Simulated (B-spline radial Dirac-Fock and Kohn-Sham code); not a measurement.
**Scattering functions of Np⁶⁴⁺**

System: Np⁶⁴⁺, configuration 1s2 2s2 2p6 3s2 3p6 3d10 4s1.

Method: configuration-average Dirac-Fock orbitals. Computed with a radial finite-basis atomic code. f₀ is the Fourier transform of the spherical electron density, S the Waller-Hartree incoherent function, and s = sin θ/λ.

```csv
s (Å⁻¹),f₀,S
0,29.000,0.000
0.05,28.991,0.010
0.1,28.962,0.038
0.15,28.916,0.086
0.2,28.850,0.152
0.25,28.766,0.236
0.3,28.665,0.338
0.35,28.545,0.456
0.4,28.408,0.590
0.45,28.254,0.739
0.5,28.084,0.902
0.6,27.696,1.265
0.7,27.250,1.672
0.8,26.749,2.114
0.9,26.200,2.584
1,25.608,3.076
1.1,24.980,3.583
1.2,24.321,4.100
1.4,22.934,5.156
1.6,21.492,6.223
1.8,20.034,7.287
2,18.592,8.338
2.5,15.219,10.829
3,12.352,13.030
3.5,10.075,14.923
4,8.365,16.559
5,6.276,19.228
6,5.225,21.250
```

f₀ starts at the number of electrons, 29, and has fallen to half at s ≈ 2.63 Å⁻¹. The sum of ⟨r²⟩ over the electrons is 0.5106 bohr².
